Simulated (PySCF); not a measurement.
**The second ionisation energy along the actinides**

Calculated with PySCF 2.14 from differences of total energies of unrestricted determinants, without spin-orbit coupling. Values in eV. The last column holds reference values (NIST; (s) semi-empirical, (t) theoretical, else measured). Unmarked ones compare directly (S terms, centres of terms, or small fine structure); those marked * lie between the lowest fine-structure levels and include a spin-orbit shift.

| element | configurations | UHF | LDA | PBE | r2SCAN | MP2 (valence) | SCS-MP2 (valence and next inner shell) | reference |
| --- | --- | --- | --- | --- | --- | --- | --- | --- |
| Ac (cc-pVDZ-X2C, spin-free X2C) | [Rn] 7s2 → [Rn] 7s1 | 10.534 | 12.001 | 11.751 | 11.326 | 11.509 | 11.597 | 11.75 ± 0.03 (s) |
| Pa (cc-pVDZ-X2C, spin-free X2C) | [Rn] 5f2 7s2 → [Rn] 5f2 6d1 | 10.662 | 12.637 | 12.168 | n/a | 12.040 | 12.192 | 11.9 ± 0.4 (s) * |
| U (cc-pVDZ-X2C, spin-free X2C) | [Rn] 5f3 7s2 → [Rn] 5f4 | 11.540 | 11.526 | 11.215 | n/a | 12.010 | 12.339 | 11.6 ± 0.4 * |
| Np (cc-pVDZ-X2C, spin-free X2C) | [Rn] 5f4 6d1 7s1 → [Rn] 5f5 | 11.350 | 10.542 | 10.525 | 10.831 | 10.957 | 11.085 | 11.5 ± 0.4 (s) * |
| Pu (cc-pVDZ-X2C, spin-free X2C) | [Rn] 5f6 7s1 → [Rn] 5f6 | 10.727 | 12.216 | 11.985 | 11.711 | 11.608 | 11.419 | 11.5 ± 0.4 (s) * |
| Am (cc-pVDZ-X2C, spin-free X2C) | [Rn] 5f7 7s1 → [Rn] 5f7 | 10.868 | 12.370 | 12.140 | 11.863 | 11.761 | 11.561 | 11.7 ± 0.4 (s) |
| Cm (cc-pVDZ-X2C, spin-free X2C) | [Rn] 5f7 7s2 → [Rn] 5f8 | 13.455 | 12.198 | 11.854 | 11.548 | 12.931 | 12.909 | 12.4 ± 0.4 (s) * |
| Bk (cc-pVDZ-X2C, spin-free X2C) | [Rn] 5f9 7s1 → [Rn] 5f9 | 11.135 | 12.635 | 12.391 | 12.115 | 12.084 | 11.916 | 11.9 ± 0.4 (s) * |
| Cf (cc-pVDZ-X2C, spin-free X2C) | [Rn] 5f10 7s1 → [Rn] 5f10 | 11.255 | 12.749 | 12.500 | 12.223 | 12.211 | 12.049 | 12 ± 0.4 (s) * |
| Es (cc-pVDZ-X2C, spin-free X2C) | [Rn] 5f11 7s1 → [Rn] 5f11 | 11.382 | 12.873 | 12.620 | 12.342 | 12.346 | 12.187 | 12.2 ± 0.4 (s) * |
| Fm (cc-pVDZ-X2C, spin-free X2C) | [Rn] 5f12 7s1 → [Rn] 5f12 | 11.515 | 13.005 | 12.749 | 12.470 | 12.487 | 12.331 | 12.4 ± 0.4 (s) * |
| Md (cc-pVDZ-X2C, spin-free X2C) | [Rn] 5f13 7s1 → [Rn] 5f13 | 11.646 | 13.135 | 12.875 | 12.593 | 12.620 | 12.464 | 12.4 ± 0.4 (s) * |
| No (cc-pVDZ-X2C, spin-free X2C) | [Rn] 5f14 7s1 → [Rn] 5f14 | 11.768 | 13.253 | 12.989 | 12.704 | 12.739 | 12.581 | 12.93 ± 0.04 (t) |
| Lr (cc-pVDZ-X2C, spin-free X2C) | [Rn] 5f14 7s2 → [Rn] 5f14 7s1 | 13.001 | 14.855 | 14.524 | 14.161 | 14.367 | 14.312 | 14.54 ± 0.04 (t) |

For Pa, U, Np, Bk, Cf, Es, Fm a determinant mixes LS terms or the coupling is close to jj, so these rows are model values.

"Valence" correlates the outer s and p shells and, in groups 3 to 12 and the f block, the outer d or f shell, open or full, or the next shell where the ion has no valence electron left; the wider scheme adds the next inner shell.
